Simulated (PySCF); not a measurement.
The aim was a calculation of C₆H₁₄AlO₂ (SMILES CC(C)[O][Al+][O]C(C)C), charge +1, singlet, at a GFN2-xTB geometry (such geometries of metal compounds can be far from the true shape) with WB97X/STO-3G in PySCF.

Here is a job for PySCF.
```python
from pyscf import gto, scf, dft

mol = gto.M(
    atom='''
Al    0.03802269    0.55687687    0.13647508
O    -0.11812990    0.29306210    1.73920893
C    -1.02107405   -0.48788119    2.52669907
C    -0.86168865   -1.95091007    2.16960199
C    -2.43139046    0.01880675    2.30475659
H    -0.69928047   -0.30412560    3.55921822
H    -0.92803281   -1.98667407    1.84919304
H    -1.54682782   -2.57229217    2.73983995
H     0.15630544   -2.28416372    2.35669519
H    -2.51932207    1.05857236    2.61241351
H    -2.65250310   -0.04771045    1.23016660
H    -3.15828903   -0.57730232    2.85006801
O     0.20934911    1.04292611   -1.41179525
C     1.02897787    0.60363973   -2.49832986
C     0.67212191   -0.82546728   -2.85001511
C     2.48495359    0.76567404   -2.11250210
H     0.76602410    1.28164678   -3.31965488
H     0.84247241   -1.45021770   -1.96431019
H     1.28948902   -1.19666849   -3.66350773
H    -0.37381853   -0.90151325   -3.13741630
H     2.71514149    1.80938106   -1.90955763
H     2.66182224    0.18419763   -1.19671738
H     3.14617235    0.39984245   -2.89355851
''',
    basis='sto-3g',
    charge=1,
    verbose=4,
)

mf = dft.RKS(mol)
mf.xc = 'wb97x'
mf.kernel()
```

What the program printed (banner, timings and long lists left out):

```
PySCF version 2.14.0

[INPUT] verbose = 4
[INPUT] num. atoms = 23
[INPUT] num. electrons = 78
[INPUT] charge = 1
[INPUT] spin (= nelec alpha-beta = 2S) = 0
[INPUT] symmetry False subgroup None
[INPUT] Mole.unit = angstrom
[INPUT] Symbol           X                Y                Z      unit          X                Y                Z       unit  Magmom
[...]
nuclear repulsion = 542.761327301745
number of shells = 43
number of NR pGTOs = 189
number of NR cGTOs = 63
basis = sto-3g
ecp = {}

******** <class 'pyscf.dft.rks.RKS'> ********
method = RKS
initial guess = minao
damping factor = 0
level_shift factor = 0
DIIS = <class 'pyscf.scf.diis.CDIIS'>
diis_start_cycle = 1
diis_space = 8
diis_damp = 0
SCF conv_tol = 1e-09
SCF conv_tol_grad = None
SCF max_cycles = 50
direct_scf = True
direct_scf_tol = 1e-13
XC library pyscf.dft.libxc version 7.1.2
    S. Lehtola, C. Steigemann, M. J. T. Oliveira, and M. A. L. Marques,  SoftwareX 7, 1–5 (2018)
XC functionals = wb97x
    J.-D. Chai and M. Head-Gordon,  J. Chem. Phys. 128, 084106 (2008)
radial grids:
    Treutler-Ahlrichs [JCP 102, 346 (1995); DOI:10.1063/1.469408] (M4) radial grids

becke partition: Becke, JCP 88, 2547 (1988); DOI:10.1063/1.454033
pruning grids: <function nwchem_prune>
grids dens level: 3
symmetrized grids: False
atomic radii adjust function: <function treutler_atomic_radii_adjust>
small_rho_cutoff = 0
Set gradient conv threshold to 3.16228e-05
Initial guess from minao.
tot grids = 269368
init E= -621.621777673163
[...]
cycle= 1 E= -618.750687935409  delta_E= 2.87  |g|= 0.781  |ddm|= 6.08
[...]
cycle= 2 E= -618.830154576518  delta_E= -0.0795  |g|= 0.715  |ddm|= 1.98
[...]
cycle= 3 E= -618.974215203122  delta_E= -0.144  |g|= 0.0546  |ddm|= 0.882
[...]
cycle= 4 E= -618.975298202422  delta_E= -0.00108  |g|= 0.0202  |ddm|= 0.11
[...]
cycle= 5 E= -618.975446312825  delta_E= -0.000148  |g|= 0.00732  |ddm|= 0.0375
[...]
cycle= 6 E= -618.97546440049  delta_E= -1.81e-05  |g|= 0.00244  |ddm|= 0.0128
[...]
cycle= 7 E= -618.975467091785  delta_E= -2.69e-06  |g|= 0.000428  |ddm|= 0.00462
[...]
cycle= 8 E= -618.97546726202  delta_E= -1.7e-07  |g|= 0.000123  |ddm|= 0.00149
[...]
cycle= 9 E= -618.975467278474  delta_E= -1.65e-08  |g|= 3.65e-05  |ddm|= 0.000507
[...]
cycle= 10 E= -618.975467280396  delta_E= -1.92e-09  |g|= 9.71e-06  |ddm|= 0.000202
[...]
cycle= 11 E= -618.975467280552  delta_E= -1.56e-10  |g|= 3.28e-06  |ddm|= 5.68e-05
[...]
Extra cycle  E= -618.97546728056  delta_E= -8.41e-12  |g|= 1.59e-06  |ddm|= 1.11e-05
converged SCF energy = -618.97546728056
```

Task: Find the mistake and give the fix.

Result: Atom 7 was placed far too close to atom 4. The run ends without an error, but with the wrong result: -618.97547 Eh against -621.96145 Eh for the correct input (2.99 Eh). Signs: nuclear repulsion 542.76 Eh in place of 535.47 Eh. Mend: move it back to a bonding distance.
```diff
-H    -0.92803281   -1.98667407    1.84919304
+H    -1.08283585   -2.07012341    1.10157217
```
